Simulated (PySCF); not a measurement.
One of the candidates below gave these computed data.

All candidates are C7H16OP (charge +1).

| technique | computed result |
| --- | --- |
| 1H NMR | chemical shifts (computed TMS as zero) by class: 4.82 (2 H), 3.90 (2 H), 2.99 (2 H), 2.42 (2 H), 2.34 (3 H), 2.01 (2 H), 1.43 (3 H) ppm [GIAO PBE0/pcSseg-1] |
| Rotational structure | rotational constants A, B, C: 2.365, 1.000, 0.935 GHz [GFN2-xTB] |
| NMR, other nuclei | isotropic shieldings of nuclei other than C and H, by class: 276 (1 O), 316 (1 P) ppm [GIAO PBE0/pcSseg-1] |
| 13C NMR | chemical shifts (computed TMS as zero) by class: 66.1 (2 C), 27.4 (2 C), 23.2 (1 C), 13.7 (1 C), 7.3 (1 C) ppm [GIAO PBE0/pcSseg-1] |

Electronic properties: PySCF, gas phase, density fitting. Levels stand in brackets. Geometry: GFN2-xTB, one conformer, isolated ion. GFN2-xTB frequencies show an imaginary mode (35i cm⁻¹), so this geometry is no minimum at that level. Each NMR value is the plain mean over a class of atoms that symmetry, rotation or inversion makes alike.

Question: Which candidate is it?
A. `C/C=C/[P@@H+](C)CCCO`
B. `CC[P+]1(C)CCOCC1`
C. `CO[C@@H]1CC[C@H](C)[P@@H+]1C`

Answer: B. It is `CC[P+]1(C)CCOCC1`. Numbering: `[CH3:1][CH2:2][P+:3]1([CH3:4])[CH2:5][CH2:6][O:7][CH2:8][CH2:9]1`. 7 carbons fall into 5 classes; from least to most shielded: ring sp3 carbon bound to oxygen [C6/C8] (66.1 ppm, 2 C), ring sp3 carbon bound to phosphorus [C5/C9] (27.4 ppm, 2 C, up to 2.5 ppm apart in this geometry), chain sp3 carbon bound to phosphorus [C2] (23.2 ppm), chain sp3 carbon bound to phosphorus [C4] (13.7 ppm), methyl carbon [C1] (7.3 ppm). Hydrogen classes from least to most shielded: 2 H on 2 like atoms (sp3 carbon bound to oxygen), C6/C8 (4.82 ppm), 2 H on 2 like atoms (sp3 carbon bound to oxygen), C6/C8 (3.90 ppm), 2 H on 2 like atoms (sp3 carbon bound to phosphorus), C5/C9 (2.99 ppm), 2 H on 2 like atoms (sp3 carbon bound to phosphorus), C5/C9 (2.42 ppm), 3 H on an sp3 carbon bound to phosphorus, C4 (2.34 ppm, a mean of values up to 1.0 ppm apart in this geometry), 2 H on an sp3 carbon bound to phosphorus, C2 (2.01 ppm), 3 H on a methyl carbon, C1 (1.43 ppm, a mean of values up to 1.0 ppm apart in this geometry). The other shieldings belong to: 276 ppm, cyclic ether oxygen [O7]; 316 ppm, phosphonium phosphorus [P3]. The optimised geometry has point group C1 and is an asymmetric top.

The others, at the same levels:
- `CO[C@@H]1CC[C@H](C)[P@@H+]1C` fails: it has 7 carbon classes against 5; its computed 13C shifts are 82.4 (1 C), 60.9 (1 C), 35.6 (1 C), 35.1 (1 C), 34.2 (1 C), 14.1 (1 C), -0.7 (1 C) ppm, 1H shifts are 5.67 (1 H), 4.77 (1 H), 3.84 (3 H), 3.02 (1 H), 2.69 (1 H), 2.59 (1 H), 2.04 (3 H), 2.01 (1 H), 1.61 (3 H), 1.48 (1 H) ppm and rotational constant A is 1.908 GHz (against 2.365 GHz).
- `C/C=C/[P@@H+](C)CCCO` fails: it has 7 carbon classes against 5; its computed 13C shifts are 169.3 (1 C), 116.6 (1 C), 67.6 (1 C), 29.8 (1 C), 28.0 (1 C), 26.0 (1 C), 15.0 (1 C) ppm, 1H shifts are 7.31 (1 H), 6.61 (1 H), 5.92 (1 H), 4.43 (1 H), 3.77 (1 H), 2.49 (1 H), 2.48 (3 H), 2.33 (1 H), 2.22 (1 H), 1.78 (1 H), 1.67 (3 H), 1.46 (1 H) ppm and rotational constant A is 1.633 GHz (against 2.365 GHz).

Time and hardware: 3 timed runs behind this (PBE0/pcSseg-1 NMR shielding; inputs of 25 atoms) needed 52 s to 2.6 min of wall time each, on one thread of Arm Neoverse V1 (where recorded). Some hosts were shared, so the times are rough.
